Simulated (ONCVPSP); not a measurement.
Plane-wave convergence, ONCV potential for Re

```
Element                 : Re (Z = 75)
Generator               : ONCVPSP 4.0.1
Type                    : optimised norm-conserving Vanderbilt (ONCV)
Functional              : PW91
Relativity              : non-relativistic
Frozen core             : [Kr] 4d10
Valence charge          : 29
Reference configuration : 4f14 5s2 5p6 5d6 6s1
Partial waves           : 5s+6s: rc 1.85 bohr, ncon 4, nbas 8, qcut 7.3 1/bohr, 2 projectors; 5p: rc 1.35 bohr, ncon 4, nbas 7, qcut 6.1 1/bohr, 2 projectors, debl 3.7 Ha; 5d: rc 1.65 bohr, ncon 3, nbas 6, qcut 5.7 1/bohr, 1 projector; 4f: rc 0.90 bohr, ncon 4, nbas 9, qcut 20.2 1/bohr, 1 projector
Local potential         : polynomial inside 0.70 bohr (lpopt 5, dvloc0 4 Ha)
Core correction         : Teter function, fcfact 3, rcfact 1.7
```

Q: For each optimised wave give the share of its norm inside rc, the residual kinetic energy above qcut (Ha) and the cutoffs (Ha) for errors of 10, 1, 0.1 and 0.01 mHa per electron.

A:

```tsv
wave	norm inside rc	residual KE	10 mHa	1 mHa	0.1 mHa	0.01 mHa
5s	0.955	4.2e-07	13.5	17.8	21.2	23.4
6s	0.055	4.9e-07	10.0	15.8	20.0	23.1
5p	0.630	8.5e-03	17.8	66.6	81.9	112.1
p projector 2	0.060	5.3e-03	15.2	32.2	71.3	86.6
5d	0.445	3.2e-04	11.4	14.7	23.0	46.2
4f	0.891	4.7e-06	153.0	172.6	186.8	198.9
```

The occupied waves need 173 Ha and 187 Ha for 1 and 0.1 mHa. Note: ghosts flagged at negative energy: s at -509.8 eV; GHOST(+) flagged for p at 22.7 eV. A true bound ghost makes a file unfit for plane-wave use. 1 of 4 tests not solved or not reliable.

The ONCVPSP run behind this took 3.6 s of wall time on one thread (processor not recorded).
